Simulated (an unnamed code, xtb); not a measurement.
One start relaxed at several levels (xtb for GFN2-xTB, else the unnamed code in def2-TZVP with def2 ECPs; the unnamed code runs restricted): SnCl4 (intended: SMILES [Cl][Sn]([Cl])([Cl])[Cl]), all coordinates scaled by 1.25.

```xyz
5

Cl     0.7168    -2.8003     0.1704
Sn    -0.0003    -0.0002    -0.0002
Cl    -2.5353     0.4304     1.3313
Cl    -0.2273     0.7707    -2.7820
Cl     2.0461     1.5994     1.2804
```
Charge 0, spin multiplicity 1.

Bonds are judged by distance (1.2 times the sum of covalent radii, 1.32 for bridging hydrogen, 1.5 where pieces are held stiffly; atoms across a flat four-ring of two O, N, S or halogen bridges, and doubly bridged s-block atoms, are not joined).

| level | first stationary point | lowering from it (kcal/mol) | final structure | point group | Cl–Sn bonds (Å) | lowest mode (cm⁻¹) | rough cost (core-s, shared machine) |
|---|---|---|---|---|---|---|---|
| GFN2-xTB | minimum | 0.0 | same bonds | Td | 2.317 | 83 | - |
| PBE | minimum | 0.0 | same bonds | Td | 2.316 | 88 | 100 |
| PBE0 | minimum | 0.0 | same bonds | Td | 2.289 | 94 | 200 |
